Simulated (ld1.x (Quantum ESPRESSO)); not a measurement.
Logarithmic derivatives: Po (Z = 84), ultrasoft

```json
{
  "Element": "Po (Z = 84)",
  "Generator": "ld1.x (Quantum ESPRESSO) 7.5",
  "Type": "ultrasoft",
  "Functional": "PBE",
  "Relativity": "fully relativistic",
  "Frozen core": "[Xe] 4f14 5d10",
  "Valence charge": "6",
  "Reference configuration": "6s2 6p4",
  "Partial waves": "6s (bound): rcut 1.55, rcutus 1.75 bohr; 6s channel at -0.6 Ry: rcut 1.55, rcutus 1.75 bohr; 6p (bound): rcut 2.10, rcutus 2.25 bohr; 6p channel at -0.05 Ry: rcut 2.10, rcutus 2.25 bohr; 6d channel at 0.4 Ry: rcut 1.65, rcutus 2.15 bohr; 6d channel at 0.8 Ry: rcut 1.65, rcutus 2.15 bohr",
  "Local potential": "all-electron potential smoothed inside 1.55 bohr (lloc = -2)",
  "Core correction": "none",
  "Augmentation charge": "built from norm-conserving waves at rcut, not smoothed further"
}
```

Open shells are filled in proportion to 2j + 1 (rel_dist='average').

The phase is arctan(r·u′/u) with u = r·R(r), unwrapped; energies in Ry, scanned from -3 to 5 Ry. A pole is an energy at which the radial function vanishes at the test radius. The pseudo phase is shifted by a multiple of π to meet the all-electron one at the reference energy, and phase errors are pseudo minus all-electron; the curves can meet again beyond the range given. Levels narrower than the energy grid can be missing from the lists of poles. n/a: not evaluated, since a narrow level or a reset projector energy made the automatic matching unsafe.

**Question.** For each channel, where are the poles, and over which energies does the pseudopotential scatter like the atom?

**Answer.**

```tsv
channel	radius (bohr)	reference energy (Ry)	poles, all-electron	poles, pseudo	unbroken range about the reference energy with phases within 0.05 rad	phase error 1 Ry above the reference energy (rad)
s	2.46	-1.24	0.14	0.14	below 4.3	+0.000
p1/2	2.46	-0.54	1.51	1.51	the whole range	+0.000
p3/2	2.46	-0.37	2.37	2.41	the whole range	+0.000
d3/2	2.46	0.40	-2.47	-0.24, 4.01	-0.2 to 1.4	-0.045
d5/2	2.46	0.40	-2.19	3.46	n/a	n/a
```

Note: ghost state, extra bound levels that the all-electron valence spectrum of the same l lacks: d3/2 at -1.45 eV. A true bound ghost makes a file unfit for plane-wave use.

Phases in the d3/2 channel:

```json
{"E (Ry)": "-3.00", "all-electron": "1.208", "pseudo": "1.347"}
{"E (Ry)": "-2.52", "all-electron": "-1.490", "pseudo": "1.331"}
{"E (Ry)": "-2.04", "all-electron": "-1.746", "pseudo": "1.310"}
{"E (Ry)": "-1.56", "all-electron": "-1.806", "pseudo": "1.284"}
{"E (Ry)": "-1.08", "all-electron": "-1.853", "pseudo": "1.248"}
{"E (Ry)": "-0.60", "all-electron": "-1.909", "pseudo": "1.190"}
{"E (Ry)": "-0.12", "all-electron": "-1.988", "pseudo": "-1.961"}
{"E (Ry)": "0.36", "all-electron": "-2.116", "pseudo": "-2.116"}
{"E (Ry)": "0.84", "all-electron": "-2.366", "pseudo": "-2.366"}
{"E (Ry)": "1.32", "all-electron": "-2.926", "pseudo": "-2.958"}
{"E (Ry)": "1.80", "all-electron": "-3.742", "pseudo": "-3.840"}
{"E (Ry)": "2.28", "all-electron": "-4.206", "pseudo": "-4.300"}
{"E (Ry)": "2.76", "all-electron": "-4.416", "pseudo": "-4.499"}
{"E (Ry)": "3.24", "all-electron": "-4.528", "pseudo": "-4.607"}
{"E (Ry)": "3.72", "all-electron": "-4.598", "pseudo": "-4.678"}
{"E (Ry)": "4.20", "all-electron": "-4.647", "pseudo": "-4.732"}
{"E (Ry)": "4.68", "all-electron": "-4.685", "pseudo": "-4.778"}
```

The phases are scanned on a grid, which can step over a narrow ghost, so a range of agreement may be shorter than given.

The run behind this needed 2 s of wall time on one thread (processor not recorded).
